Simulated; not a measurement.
Someone proposes this structure and relaxes it. C2H6F2Si (intended: SMILES C[SiH2]C(F)F), torsions set: C1-Si2-C3-F4 = 120 deg, H6-C1-Si2-C3 = 120 deg.

```xyz
11

C     -0.8690     0.5568     1.2104
Si     0.6690     0.2224     0.2060
C      0.2199    -0.7301    -1.3361
F      0.5832    -0.0006    -2.4517
F      0.8847    -1.9412    -1.3408
H     -0.7639     0.0938     2.2130
H     -1.7490     0.1230     0.6930
H     -1.0076     1.6519     1.3211
H      1.6150    -0.5658     1.0094
H      1.2924     1.4991    -0.1721
H     -0.8746    -0.9095    -1.3524
```
Charge 0, spin multiplicity 1.

**Question.** What does the optimisation end at, by PBE0/def2-TZVP, restricted?

**Answer.** After 6 energy evaluations the energy has fallen by 13.96 kJ/mol and the intended bonds are there. The end point (Cs): saddle of order 2, 164i, 64i cm⁻¹. The set torsions now read 121, 120°. The lowest imaginary mode moves mainly H8, H6, H7. The symmetry of the start probably held the run here.
Displaced along the imaginary mode, the structure relaxes by a further 13.75 kJ/mol and now the bonds are those of the previous point (now against before: another conformation, C–Si–C–F torsions 58/176° against 120/121°). The end point (C1): minimum. The set torsions now read -176, 59°.

Final geometry:
Bond lengths (Å): C1–Si2 1.865, C1–H6 1.092, C1–H7 1.092, C1–H8 1.092, Si2–C3 1.922, Si2–H9 1.485, Si2–H10 1.487, C3–F4 1.366, C3–F5 1.370, C3–H11 1.097; angles (°): Si2–C1–H6 110.5, Si2–C1–H7 111.2, Si2–C1–H8 110.6, H6–C1–H7 108.3, H6–C1–H8 108.2, H7–C1–H8 107.9, C1–Si2–C3 109.4, C1–Si2–H9 112.1, C1–Si2–H10 111.7, C3–Si2–H9 106.9, C3–Si2–H10 106.7, H9–Si2–H10 109.8, Si2–C3–F4 110.7, Si2–C3–F5 110.0, Si2–C3–H11 114.8, F4–C3–F5 107.2, F4–C3–H11 107.0, F5–C3–H11 106.8.

Another start of this set ends 1.67 kJ/mol lower at this level (same bonds; that end against this one: another conformation, C–Si–C–F torsions 59° against 58/176°; Cs). Bonds are judged by distance (1.2 times the sum of covalent radii, 1.32 for bridging hydrogen, 1.5 where pieces are held stiffly; atoms across a flat four-ring of two O, N, S or halogen bridges, and doubly bridged s-block atoms, are not joined).
